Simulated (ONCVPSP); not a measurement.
# PBE ONCV dataset for berkelium, scalar-relativistic all-electron reference.

The input file (ONCVPSP 4.0.1):

```
# ATOM AND REFERENCE CONFIGURATION
# atsym  z   nc   nv     iexc    psfile
  Bk 97.00   13    3        4      upf
#
#   n    l    f
    1    0    2.00
    2    0    2.00
    2    1    6.00
    3    0    2.00
    3    1    6.00
    3    2   10.00
    4    0    2.00
    4    1    6.00
    4    2   10.00
    4    3   14.00
    5    0    2.00
    5    1    6.00
    5    2   10.00
    5    3    8.00
    6    0    2.00
    6    1    6.00
#
# PSEUDOPOTENTIAL AND OPTIMIZATION
# lmax
    3
#
#   l,   rc,      ep,       ncon, nbas, qcut
    0    1.50    0.00    4    9    5.30
    1    1.95    0.00    3    8    7.00
    2    1.90    0.04    4    7    5.10
    3    1.70    0.00    3    6    9.50
#
# LOCAL POTENTIAL
# lloc, lpopt,  rc(5),   dvloc0
    4    5    0.95    0.00
#
# VANDERBILT-KLEINMAN-BYLANDER PROJECTORs
# l, nproj, debl
    0    2    1.30
    1    2    1.40
    2    2    3.00
    3    2    1.50
#
# MODEL CORE CHARGE
# icmod, fcfact, rcfact
    0    0.00    0.00
#
# LOG DERIVATIVE ANALYSIS
# epsh1, epsh2, depsh
   -5.00    5.00    0.04
#
# OUTPUT GRID
# rlmax, drl
    6.00    0.01
#
# TEST CONFIGURATIONS
# ncnf
    4
# nvcnf
#   n    l    f
    4
    5    3    9.00
    6    0    2.00
    6    1    6.00
    7    0    2.00
#
    4
    5    3    9.00
    6    0    2.00
    6    1    6.00
    7    0    1.00
#
    3
    5    3    9.00
    6    0    2.00
    6    1    6.00
#
    5
    5    3    9.00
    6    0    2.00
    6    1    6.00
    6    2    0.50
    7    0    1.50
#
```

Command:

```bash
oncvpsp.x < Bk.dat > Bk.out
```

Resulting log (shortened: citation, most of the input echo, consistency checks and plot data are left out):

```
ONCVPSP  (Optimized Norm-Conservinng Vanderbilt PSeudopotential)
scalar-relativistic version 4.0.1

#   n    l    f        energy (Ha)
    1    0    2.00    -4.8656637E+03
    2    0    2.00    -9.2949392E+02
    2    1    6.00    -7.5587485E+02
    3    0    2.00    -2.3940616E+02
    3    1    6.00    -1.9186246E+02
    3    2   10.00    -1.5424548E+02
    4    0    2.00    -6.3641002E+01
    4    1    6.00    -4.8162871E+01
    4    2   10.00    -3.3847216E+01
    4    3   14.00    -1.9096809E+01
    5    0    2.00    -1.5260998E+01
    5    1    6.00    -1.0357094E+01
    5    2   10.00    -5.5377323E+00
    5    3    8.00    -1.1686785E+00
    6    0    2.00    -3.0298317E+00
    6    1    6.00    -1.8578417E+00

Reference configufation results
  iterations    24
  all-electron total energy (Ha)   -3.20758550D+04

Begin loop to  construct optimized pseudo wave functions
and semi-local pseudopoentials for all angular momenta

WARNING wellstate: negative energy specified for n= 7 l=  0
WARNING scattering state with energy  0.25000000
WARNING will be used for the first projector

   Wellstate for l =  0  n =  8
     eigenvalue =   0.2500
     asymptotic potential =   0.7500
     half-point radius =  2.8104

Calculating optimized projector #   1

 for l=   0

    Fraction of norm inside rc  0.707167
    Optimizing pswf for qcut=   5.31 a_B^-1,  ecut=  14.08 Ha
    Residual kinetic energy error=  4.00D-03 Ha

    Energy error per electron        Cutoff
         Ha          eV             Ha
         0.01000     0.27211       12.42
         0.00100     0.02721       39.45
         0.00010     0.00272      101.17
         0.00001     0.00027      123.12

Calculating optimized projector #   2

 for l=   0

    Fraction of norm inside rc  0.028453
    Optimizing pswf for qcut=   5.31 a_B^-1,  ecut=  14.08 Ha
    Residual kinetic energy error=  1.30D-03 Ha

    Energy error per electron        Cutoff
         Ha          eV             Ha
         0.01000     0.27211       10.59
         0.00100     0.02721       14.62
         0.00010     0.00272       37.88
         0.00001     0.00027       75.99

WARNING wellstate: negative energy specified for n= 7 l=  1
WARNING scattering state with energy  0.25000000
WARNING will be used for the first projector

   Wellstate for l =  1  n =  8
     eigenvalue =   0.2500
     asymptotic potential =   0.7500
     half-point radius =  4.1565

Calculating optimized projector #   1

 for l=   1

    Fraction of norm inside rc  0.756199
    Optimizing pswf for qcut=   7.00 a_B^-1,  ecut=  24.52 Ha
    Residual kinetic energy error=  7.03D-07 Ha

    Energy error per electron        Cutoff
         Ha          eV             Ha
         0.01000     0.27211       12.12
         0.00100     0.02721       16.26
         0.00010     0.00272       19.40
         0.00001     0.00027       21.86

Calculating optimized projector #   2

 for l=   1

    Fraction of norm inside rc  0.048023
    Optimizing pswf for qcut=   7.00 a_B^-1,  ecut=  24.52 Ha
    Residual kinetic energy error=  6.02D-07 Ha

    Energy error per electron        Cutoff
         Ha          eV             Ha
         0.01000     0.27211        9.70
         0.00100     0.02721       15.28
         0.00010     0.00272       18.93
         0.00001     0.00027       21.65

WARNING wellstate: moderately localized bound state found for n= 6 l=  2
WARNING scattering state with energy  0.05000000
WARNING will be used for the first projector

   Wellstate for l =  2  n =  7
     eigenvalue =   0.0500
     asymptotic potential =   0.5500
     half-point radius =  3.2994

   Wellstate for l =  2  n =  9
     eigenvalue =   3.0500
     asymptotic potential =   3.5500
     half-point radius =  3.7171

Calculating optimized projector #   1

 for l=   2

    Fraction of norm inside rc  0.113812
    Optimizing pswf for qcut=   5.10 a_B^-1,  ecut=  13.03 Ha
    Residual kinetic energy error=  2.60D-04 Ha

    Energy error per electron        Cutoff
         Ha          eV             Ha
         0.01000     0.27211        4.78
         0.00100     0.02721        8.59
         0.00010     0.00272       21.43
         0.00001     0.00027       43.75

Calculating optimized projector #   2

 for l=   2

    Fraction of norm inside rc  0.049112
    Optimizing pswf for qcut=   5.10 a_B^-1,  ecut=  13.03 Ha
    Residual kinetic energy error=  1.16D-03 Ha

    Energy error per electron        Cutoff
         Ha          eV             Ha
         0.01000     0.27211        7.53
         0.00100     0.02721       13.36
         0.00010     0.00272       27.85
         0.00001     0.00027       61.88

   Wellstate for l =  3  n =  7
     eigenvalue =   0.3313
     asymptotic potential =   0.8313
     half-point radius =  5.2392

Calculating optimized projector #   1

 for l=   3

    Fraction of norm inside rc  0.865680
    Optimizing pswf for qcut=   9.51 a_B^-1,  ecut=  45.19 Ha
    Residual kinetic energy error=  1.57D-05 Ha

    Energy error per electron        Cutoff
         Ha          eV             Ha
         0.01000     0.27211       32.68
         0.00100     0.02721       37.58
         0.00010     0.00272       41.90
         0.00001     0.00027       61.61

Calculating optimized projector #   2

 for l=   3

    Fraction of norm inside rc  0.039066
    Optimizing pswf for qcut=   9.51 a_B^-1,  ecut=  45.19 Ha
    Residual kinetic energy error=  6.21D-06 Ha

    Energy error per electron        Cutoff
         Ha          eV             Ha
         0.01000     0.27211       28.41
         0.00100     0.02721       35.12
         0.00010     0.00272       40.28
         0.00001     0.00027       44.35

Construct Vanderbilt / Kleinmman-Bylander projectors

B matrix Hermiticity error, ll=   0
   1   2   -3.7688E-04

  Orthonormal projector coefficients  2.1556E+01  2.6503E+00

B matrix Hermiticity error, ll=   1
   1   2   -2.0086E-04

  Orthonormal projector coefficients  1.4813E+01  1.1771E+00

B matrix Hermiticity error, ll=   2
   1   2   -1.4056E-04

  Orthonormal projector coefficients  1.0918E+01  1.1636E+00

B matrix Hermiticity error, ll=   3
   1   2   -1.9025E-04

  Orthonormal projector coefficients -2.5317E+01 -2.7141E+00

Pseudoatom total energy -106.883076

Diagnostic tests using Vanderbilt-Kleinman-Bylander pseudopotentials
  1 or more projectors used as specified by nproj input data

   l    rcore       rmatch      e in        delta e   norm test  slope test

   0   1.5078207   1.5536014  -3.0298317  -0.0000174   1.0001817   1.0002036
   0   1.5078207   1.5536014   0.2500000   0.0000207   1.0006091   1.0006091

   1   1.9501269   2.0093370  -1.8578417   0.0000026   1.0001255   1.0001468
   1   1.9501269   2.0093370   0.2500000   0.0000205   1.0003490   1.0003490

   2   1.9040176   1.9618277   0.0500000   0.0000066   1.0000774   1.0000774
   2   1.9040176   1.9618277   3.0500000   0.0000535   1.0002550   1.0002550

   3   1.7096504   1.7615590  -1.1686785  -0.0000362   1.0001814   1.0001592
   3   1.7096504   1.7615590   0.3313215   0.0000036   1.0003254   1.0003254

 Testing for bound ghosts
   n   l    E NL Schr. Eq   E Basis Diag.   E Cutoff

       0                      -17.754028    153.43  WARNING - GHOST(-)
   1   0       -3.029849       -3.029822    153.43

       1                       -7.655928     79.69  WARNING - GHOST(-)
   2   1       -1.857839       -1.857833     79.69

   3   2       -0.855963       -0.852203     71.71

       3                       -9.582439     74.15  WARNING - GHOST(-)
   4   3       -1.168715       -1.168541     74.15

 Testing for highly-localized positive-energy ghosts
       l    <radius>/rc     E Basis Diag.   E Cutoff

       2        0.293624        1.343218     71.71  WARNING - GHOST(+)

Test configuration 0

   n   l     f        eae           eps        diff
   1   0  2.0000-4865.66372635
   2   0  2.0000 -929.49392433
   2   1  6.0000 -755.87484830
   3   0  2.0000 -239.40616482
   3   1  6.0000 -191.86245740
   3   2 10.0000 -154.24548304
   4   0  2.0000  -63.64100206
   4   1  6.0000  -48.16287132
   4   2 10.0000  -33.84721625
   4   3 14.0000  -19.09680881
   5   0  2.0000  -15.26099813
   5   1  6.0000  -10.35709376
   5   2 10.0000   -5.53773227
   5   3  8.0000   -1.16867845   -1.16871467   -3.62D-05
   6   0  2.0000   -3.02983170   -3.02984912   -1.74D-05
   6   1  6.0000   -1.85784172   -1.85783911    2.61D-06

    Total energies and differences
      AE_ref= -3.20758550D+04  AE_tst= -3.20758550D+04  dif=  0.00D+00
      PS_ref= -1.06883076D+02  PS_tst= -1.06883076D+02  dif= -5.54D-13
      PSP excitation error=  5.54D-13

Test configuration 1

   n   l     f        eae           eps        diff
   1   0  2.0000-4864.58584442
   2   0  2.0000 -928.40977133
   2   1  6.0000 -754.79109280
   3   0  2.0000 -238.31510561
   3   1  6.0000 -190.77141757
   3   2 10.0000 -153.15464491
   4   0  2.0000  -62.55132195
   4   1  6.0000  -47.07353078
   4   2 10.0000  -32.75790856
   4   3 14.0000  -18.00672902
   5   0  2.0000  -14.17424975
   5   1  6.0000   -9.27347793
   5   2 10.0000   -4.46069164
   5   3  9.0000   -0.13144074   -0.13292252   -1.48D-03
   6   0  2.0000   -2.00122181   -1.99960451    1.62D-03
   6   1  6.0000   -0.87225414   -0.87146482    7.89D-04
   7   0  2.0000   -0.14471630   -0.14462673    8.96D-05

    Total energies and differences
      AE_ref= -3.20758550D+04  AE_tst= -3.20774464D+04  dif= -1.59D+00
      PS_ref= -1.06883076D+02  PS_tst= -1.08474299D+02  dif= -1.59D+00
      PSP excitation error= -2.32D-04

Test configuration 2

   n   l     f        eae           eps        diff
   1   0  2.0000-4864.82553580
   2   0  2.0000 -928.64849534
   2   1  6.0000 -755.02983899
   3   0  2.0000 -238.55297751
   3   1  6.0000 -191.00928573
   3   2 10.0000 -153.39253749
   4   0  2.0000  -62.78932500
   4   1  6.0000  -47.31155347
   4   2 10.0000  -32.99592215
   4   3 14.0000  -18.24465272
   5   0  2.0000  -14.41235952
   5   1  6.0000   -9.51180333
   5   2 10.0000   -4.69942505
   5   3  9.0000   -0.37084121   -0.37252861   -1.69D-03
   6   0  2.0000   -2.24254103   -2.24089273    1.65D-03
   6   1  6.0000   -1.11325092   -1.11239063    8.60D-04
   7   0  1.0000   -0.33977471   -0.33961839    1.56D-04

    Total energies and differences
      AE_ref= -3.20758550D+04  AE_tst= -3.20772066D+04  dif= -1.35D+00
      PS_ref= -1.06883076D+02  PS_tst= -1.08234439D+02  dif= -1.35D+00
      PSP excitation error= -2.98D-04

Test configuration 3

   n   l     f        eae           eps        diff
   1   0  2.0000-4865.10353530
   2   0  2.0000 -928.92500109
   2   1  6.0000 -755.30637056
   3   0  2.0000 -238.82821329
   3   1  6.0000 -191.28451380
   3   2 10.0000 -153.66780220
   4   0  2.0000  -63.06472968
   4   1  6.0000  -47.58697931
   4   2 10.0000  -33.27133011
   4   3 14.0000  -18.51992981
   5   0  2.0000  -14.68782850
   5   1  6.0000   -9.78754103
   5   2 10.0000   -4.97565753
   5   3  9.0000   -0.64713203   -0.64910079   -1.97D-03
   6   0  2.0000   -2.52149777   -2.51981583    1.68D-03
   6   1  6.0000   -1.38999917   -1.38901490    9.84D-04

    Total energies and differences
      AE_ref= -3.20758550D+04  AE_tst= -3.20767591D+04  dif= -9.04D-01
      PS_ref= -1.06883076D+02  PS_tst= -1.07786767D+02  dif= -9.04D-01
      PSP excitation error= -4.15D-04

Test configuration 4

psatom: WARNING lschvkbb convergence error n,l,iter=   3   2  48
ea(ii),et,emin,emax -7.346302E-02 -6.611671E-02 -6.611671E-02 -6.611671E-02
run_config: WARNING for fully non-local PS atom, stg. 2
 WARNING no output for configuration 5
```

Note: ghosts flagged at negative energy: s at -483.1 eV, p at -208.3 eV, f at -260.8 eV; GHOST(+) flagged for d at 36.6 eV. A true bound ghost makes a file unfit for plane-wave use.

The run took about 7.8 s on one core of a shared server CPU.
